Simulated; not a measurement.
Results of a calculation; reference values are marked as such.
All-electron atom: Md2.75+ in [Xe] 4f14 5d10 5f(up 6.5, down 6.5) 6p6 6s(up 0.75, down 0.5) (fractional occupations, a model configuration). Code: a radial shooting solver on a logarithmic mesh with Libxc functionals. Model: scalar-relativistic Kohn-Sham, r2SCAN, spin-polarised, spherical densities, finite nucleus; meta-GGA in the generalised Kohn-Sham scheme; Fermi nuclear charge, rms radius 5.89 fm (estimated from 0.836 A^(1/3) + 0.57 fm).

Radial electron density D(r) = 4 pi r^2 rho(r):

```
   r/bohr * D(r) (the largest magnitude, 203, reaches the edge; | marks zero)
 0.001597 |                *
 0.002147 |                     *
 0.002864 |                           *
 0.003851 |                                 *
 0.005136 |                                      *
 0.006905 |                                        *
 0.009209 |                                       *
  0.01238 |                                   *
  0.01651 |                                   *
   0.0222 |                                         *
  0.02961 |                                                   *
  0.03981 |                                                      *
   0.0531 |                                              *
  0.07139 |                                            *
  0.09522 |                                                    *
    0.128 |                                                *
   0.1708 |                                   *
   0.2296 |                                       *
   0.3062 |                                  *
   0.4117 |                 *
   0.5491 |              *
   0.7382 |           *
   0.9846 |      *
    1.324 |   *
    1.766 | *
    2.374 *
    3.166 *
    4.257 *
```

D(r) has 5 maxima, at r = 0.00702, 0.0368, 0.105, 0.251, 0.576 bohr, and minima at 0.0148, 0.0649, 0.181, 0.507 bohr, inside which lie 1.81, 10.67, 30.17, 63.15 electrons.

The calculation behind this took 0.42 s on one thread of Arm Neoverse N1. The host was shared with other jobs.
